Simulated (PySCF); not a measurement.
**[Ti(CN)6]3-: axial bond length as a parameter**

The complex [Ti(CN)6]3- (charge -3) contains Ti(III), shell d1. The structure is a model geometry with rigid ligands and bond lengths from ionic radii, not a minimum; coordination octahedral, point group Oh, metal–donor distances 2.07 Å.

The d shell alone is too small an active space for [Ti(CN)6]3- (an active orbital has only 0.69 squared overlap with the free ion's shell): its levels, fitted parameters, g values and moments show what this model gives and aren't sound predictions.

```
13

Ti    0.0000    0.0000    0.0000
C     0.0000    0.0000    2.0700
N     0.0000    0.0000    3.2350
C     0.0000    0.0000   -2.0700
N     0.0000    0.0000   -3.2350
C     2.0700    0.0000    0.0000
N     3.2350    0.0000    0.0000
C    -2.0700    0.0000    0.0000
N    -3.2350    0.0000    0.0000
C     0.0000    2.0700    0.0000
N     0.0000    3.2350    0.0000
C     0.0000   -2.0700    0.0000
N     0.0000   -3.2350    0.0000
```

Method (PySCF 2.14, density fitting): CASSCF(1,5) with orbitals averaged over all microstates of the shell, strongly contracted NEVPT2 on the averaged canonical orbitals; basis x2c-TZVPall on the metal, x2c-SVPall elsewhere; spin-free X2C; IEF-PCM water; spin-orbit coupling by state interaction with the mean-field operator over all roots.

The two bonds along z are scaled, the others stay.

```tsv
axial bond length	group	ground	next state (NEVPT2) / cm⁻¹	orbital energies above the lowest (NEVPT2 fit) / cm⁻¹	μeff(300 K) / μB
1.863 Å	D4h	2Eg (from 2T2g)	2B2g (from 2T2g) 2080	0 0 2080 38490 47573	1.88
1.966 Å	D4h	2Eg (from 2T2g)	2B2g (from 2T2g) 797	0 0 797 36584 41224	1.91
2.070 Å	Oh	2T2g	2Eg 35329	0 0 0 35329 35329	1.96
2.174 Å	D4h	?	?	?	?
2.277 Å	D4h	2B2g (from 2T2g)	2Eg (from 2T2g) 620	0 620 620 26050 34799	1.88
```

Question: Fill in the row at 2.174 Å.

Answer: ground: 2B2g (from 2T2g); next state (NEVPT2) / cm⁻¹: 2Eg (from 2T2g) 438; orbital energies above the lowest (NEVPT2 fit) / cm⁻¹: 0 438 438 30489 35012; μeff(300 K) / μB: 1.91.

At 1.863 Å, 1.966 Å, 2.070 Å the ground state is orbitally degenerate, so the regular structure would distort there (Jahn–Teller).

NEVPT2 lifts 2Eg from 30961 to 35329 cm⁻¹; on the d shell alone it tends to overshoot states that fill the eg-type orbitals. NEVPT2 on the d shell alone tends to put d–d bands too high for such charged or covalently bound ions.

Timing: 5 timed runs behind this (inputs of 13 atoms) took 24 to 29 s of wall time each (median 25 s), on one thread of Arm Neoverse V1. The hosts were shared with other jobs.
